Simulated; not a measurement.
# Reading a saddle point

A first-order saddle point of SiNH₉O₂, closed shell, PBE0-D4/def2-TZVP, with one imaginary mode of 1364i cm⁻¹:

Si1  (-0.994, 0.033, -0.661)
H2  (-0.101, -1.303, 0.451)
H3  (-1.639, 1.028, -1.579)
H4  (-1.852, 0.092, 0.548)
O5  (-0.900, -1.205, -1.742)
H6  (1.002, 0.618, 0.738)
N7  (0.553, 0.989, -0.329)
H8  (0.546, -0.909, 1.108)
O9  (1.337, -0.164, 1.692)
H10  (-0.539, -2.005, -1.348)
H11  (1.246, 0.776, -1.042)
H12  (0.375, 1.987, -0.385)
H13  (0.966, 0.064, 2.548)
(Å)

Basis: def2-TZVPP and def2-QZVPP; cores frozen in the correlated methods. Extrapolation: Hartree–Fock as exp(−7.88 √X), correlation as X^−2.97.

Which contacts change along the imaginary mode, and what lies on either side? (A judgement: the text doesn't fix the answer.)

By the calculation: The step is SiH₄O ([OH][SiH3]) + H₂O + NH₃ → SiNH₅O ([NH2][SiH2][OH]) + H₂O + H₂, with the molecules in contact on both sides. Shortening one way: Si1–N7, H2–H8, H6–O9; lengthening the same way: Si1–H2, H6–N7, H8–O9.
| pair | one side (Å) | saddle (Å) | other side (Å) |
| --- | --- | --- | --- |
| Si1–N7 | 2.50 | 1.85 | 1.74 |
| H2–H8 | 1.92 | 1.00 | 0.75 |
| H6–O9 | 2.12 | 1.28 | 0.98 |
| Si1–H2 | 1.50 | 1.95 | 4.64 |
| H6–N7 | 1.02 | 1.22 | 1.98 |
| H8–O9 | 0.96 | 1.23 | 2.65 |

Which side is lower, and how far does the saddle lie above each? (An estimate is asked for; the value comes from the calculation.)

Computed: The side with Si1–N7, H2–H8, H6–O9 short is lower by 12.49 kcal/mol; the saddle lies 48.19 kcal/mol above it and 35.70 kcal/mol above the other (CCSD(T) at an estimated basis limit (MP2 extrapolated from triple and quadruple zeta, plus CCSD(T) − MP2 in triple zeta); electronic energies).

No T1 diagnostic of these runs exceeds 0.012.

Labels in which every atom is bracketed show which atoms are joined, not bond orders.

For scale, one of the runs: CCSD(T)/def2-TZVPP, 261 basis functions, launched by `dft run in.yaml --threads 8 --pin off --events-out ev --progress --plain --max-ram 19148MiB`. Hardware: 8 CPU threads of an Arm Neoverse V1, shared host. Wall time 100 s; peak host memory 6.4 GiB.
